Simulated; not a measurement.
Values are calculated unless marked as measured or tabulated.
Problem. Species: Pu. Configuration: [Rn] 5f6 7s2 (the NIST ground configuration). Code: a radial shooting solver on a logarithmic mesh with Libxc functionals. Model: Dirac Kohn-Sham, PBE, spin-unpolarised, spherical densities, finite nucleus; open shells are shared between the two j in proportion to 2j + 1; Fermi nuclear charge, rms radius 5.8948 fm.

Spin-orbit splittings of the eigenvalues, e(l+1/2) - e(l-1/2), with zeta = 2 splitting/(2l+1) and mean radii in bohr:

shell  occ.  splitting (eV)  zeta (eV)  <r> j=l-1/2  <r> j=l+1/2
2p        6            4261       2841      0.04413      0.05463
3p        6               ?          ?       0.1336       0.1525
3d       10           198.0      79.19       0.1313       0.1369
4p        6           260.2      173.4       0.3070       0.3439
4d       10           47.54      19.02       0.3398       0.3508
4f       14           12.62      3.606       0.3379       0.3433
5p        6           63.14      42.09       0.6641       0.7436
5d       10           9.393      3.757       0.8281       0.8562
5f        6           1.011     0.2889        1.411        1.487
6p        6           9.858      6.572        1.594        1.856

Estimate the 3p splitting.

Solution. 987.3 eV (zeta = 658.2 eV).

Timing: the calculation behind this needed 0.21 s of wall time on one thread (processor not recorded).
